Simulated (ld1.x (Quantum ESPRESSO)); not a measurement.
Pseudopotential generation for Zn (Z = 30): PAW, BLYP, non-relativistic.

ld1.x (Quantum ESPRESSO) 7.5 input, shortened:

```
&input
   title='Zn', zed=30., rel=0, dft='BLYP', iswitch=3,
   config='[Ar] 3d10 4s2 4p0'
 /
 &inputp
   pseudotype=3, lpaw=.true., tm=.true., lloc=-1, rcloc=0.95,
   nlcc=.true.,
   which_augfun='PSQ', rmatch_augfun_nc=.true.
 /
6
3S  1  0   2.00   0.00  0.95  1.10  0.0
4S  2  0   2.00   0.00  0.95  1.10  0.0
3P  2  1   6.00   0.00  1.00  1.40  0.0
4P  3  1   0.00   0.00  1.00  1.40  0.0
3D  3  2  10.00   0.00  1.05  1.15  0.0
3D  3  2   0.00  -0.05  1.05  1.15  0.0
 &test
   configts(1)='3s2 3p6 3d10 4s2 4p0'
 /
```

Calculated quality:

```
Largest excitation error                  : +41 meV (all-electron minus pseudo) for 3s2 3p6 3d10 4s0 4p2, out of 7 test configurations
Lowest eigenvalue of the overlap operator : -7.31 (p channel); it is negative, so in a basis up to 400 Ry S is not positive definite and the file is unfit for use
Density cutoff estimated by the generator : 413 Ry
```

The ghost test of this file was not conclusive. Its overlap operator is not positive definite in a basis up to 400 Ry (lowest eigenvalue p -7.31), so the file is unfit for use: the generalised eigenproblem breaks down once the basis is large enough, and its test numbers describe a broken file.

Generation and tests took about 1.5 s on one core of a shared server CPU.
